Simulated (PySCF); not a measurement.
Bonds: Ru1-C2, Ru1-C3, Ru1-C4, Ru1-C5, Ru1-C6, Ru1-C12, Ru1-C14, Ru1-Sn16, C2-C3, C2-C6, C3-C4, C4-C5, C5-C6, C12-O13, C14-O15, Sn16-C17, Sn16-C18, Sn16-C19. C2 carries H7; C3 carries H8; C4 carries H9; C5 carries H10; C6 carries H11; C17 carries H20, H21, H22; C18 carries H23, H24, H25; C19 carries H26, H27, H28.

Geometry: PBE0-D3(BJ)/def2-SVP; GIAO absolute shieldings from PySCF, gas phase, scalar relativity only through the core potential, averaged over equivalent atoms.

At B3LYP/pcSseg-1 (def2-TZVP on Ru, def2-TZVP on Sn) (364 basis functions):
```tsv
atoms	σ (ppm)
C12/C14	-46.4
C2/C3/C4/C5/C6	90.4
C17/C18/C19	180.4
H7/H8/H9/H10/H11	26.50
H20/H21/H22/H23/H24/H25/H26/H27/H28	31.14
O13/O15	-68.4
```

What do these become at PBE0/pcSseg-1 (def2-TZVP on Ru, def2-TZVP on Sn)?

## Answers


| atoms | σ at PBE0/pcSseg-1 (def2-TZVP on Ru, def2-TZVP on Sn) | change |
| --- | --- | --- |
| C12/C14 | -40.6 | +5.8 |
| C2/C3/C4/C5/C6 | 96.4 | +6.0 |
| C17/C18/C19 | 186.3 | +5.9 |
| H7/H8/H9/H10/H11 | 26.32 | -0.18 |
| H20/H21/H22/H23/H24/H25/H26/H27/H28 | 31.05 | -0.09 |
| O13/O15 | -66.4 | +2.0 |

The largest change is at C2/C3/C4/C5/C6 (carbon bonded to 2 C, Ru, H). Cost: 364 basis functions. The order of the carbon signals is the same at both levels.

Ru, Sn is described by an effective core potential, so it has no shielding of its own here; spin–orbit effects on the atoms bonded to it, which can be large, are absent, and the values of these neighbours are rough. The averaged C atoms aren't alike in the static structure (σ from 82 to 98 ppm); the average presumes fast exchange among these sites.

Time and hardware: of two timed runs behind this (inputs of 28 atoms), the shorter needed 2 min of wall time and the longer 2.9 min, on 2 threads of Intel Xeon Platinum 8375C. The hosts were shared, so the times are rough.
